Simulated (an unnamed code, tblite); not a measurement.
Species of one formula, B$_{2}$H$_{4}$F$_{2}$ (singlet), each relaxed with PBE-D4/def2-TZVP in the unnamed code.

The xTB rows come from tblite. LC-ωPBE has ω = 0.4 bohr⁻¹. Correlated methods freeze 4 core orbitals.

Other spin states weren't relaxed.

A: diborane 1,1-di F (B₂H₄F₂)

B: diborane 1,2-di F (B₂H₄F₂)

Q: Estimate which lies lowest at each level, and how far above it the others are (eV).

A: 
| level | A | B |
| --- | --- | --- |
| GFN1-xTB | 0.00 | 0.21 |
| GFN2-xTB | 0.00 | 0.15 |
| HF/STO-3G | 0.00 | 0.39 |
| HF/def2-TZVP | 0.00 | 0.35 |
| HF/def2-TZVPP | 0.00 | 0.35 |
| PBE-D4/def2-SVP | 0.00 | 0.37 |
| PBE-D4/def2-TZVP | 0.00 | 0.38 |
| r2SCAN-D4/def2-TZVP | 0.00 | 0.41 |
| PBE0-D4/def2-SVP | 0.00 | 0.39 |
| PBE0-D4/def2-TZVP | 0.00 | 0.39 |
| LC-ωPBE/def2-TZVP | 0.00 | 0.41 |
| ωB97X-V/def2-TZVP | 0.00 | 0.38 |
| ωB97M-V/def2-TZVP | 0.00 | 0.40 |
| MP2/def2-TZVP | 0.00 | 0.41 |
| MP2/def2-TZVPP | 0.00 | 0.40 |
| CCSD/def2-TZVPP | 0.00 | 0.39 |
| CCSD(T)/def2-TZVPP | 0.00 | 0.40 |
Point groups (tolerance 0.1 Å): A C2v, B C2v.

The unnamed code was a development build.
